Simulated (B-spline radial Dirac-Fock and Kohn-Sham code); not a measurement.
**Dipole and non-dipole photoemission parameters of At³⁺ 3p1/2**

System: the At³⁺ ion, [Xe] 4f14 5d10 6s2 6p2; threshold 4024.8 eV (orbital energy of the model). These are calculated numbers from a radial B-spline solver; the model is Dirac-Hartree-Slater photoionisation with a Latter tail; cross sections with all multipoles, angular parameters from the dipole term and its interference with E2.

For linearly polarised light dσ/dΩ = σ/(4π) [1 + β P₂(cos θ) + (δ + γ cos²θ) sin θ cos φ], with θ from the polarisation vector and φ the angle between the beam and the projection of the electron momentum on the plane normal to the polarisation.

```csv
hν (eV),σ (kb),β,γ,δ
5300,19.3,1.398,0.341,0.034
5414.7,?,?,?,?
8047.8,9.75,1.581,0.010,-0.001
9290,7.45,1.591,0.079,0.000
11600,4.80,1.584,0.301,0.005
12000,4.47,1.581,0.344,0.006
12900,3.84,1.574,0.444,0.009
```

Task: Give the values at Cr Kα (5414.7 eV).

Result: σ = 18.7 kb, β = 1.419, γ = 0.302, δ = 0.029.
